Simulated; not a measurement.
The numbers below are computed, except where a source is named.
As I, configuration [Ar] 3d10 4s2 4p3 (the NIST ground configuration). Level of theory: scalar-relativistic Kohn-Sham, PBE, spin-polarised, spherical densities, point nucleus; open shells are filled with parallel spins first (a radial shooting solver on a logarithmic mesh with Libxc functionals).

X-ray form factor f0, the Fourier transform of the density (f0(0) = 33):

sin(theta)/lambda (1/angstrom)  f0 (electrons)
0.05                                    32.287
0.1                                     30.510
0.15                                    28.346
0.2                                     26.250
0.25                                    24.367
0.3                                     22.678
0.4                                     19.662
0.5                                     16.941
0.6                                     14.513
0.8                                     10.756
1                                        8.418
1.25                                     6.820
1.5                                      5.914
2                                        4.609

The calculation behind this needed 0.25 s (wall time) on one thread (processor not recorded).
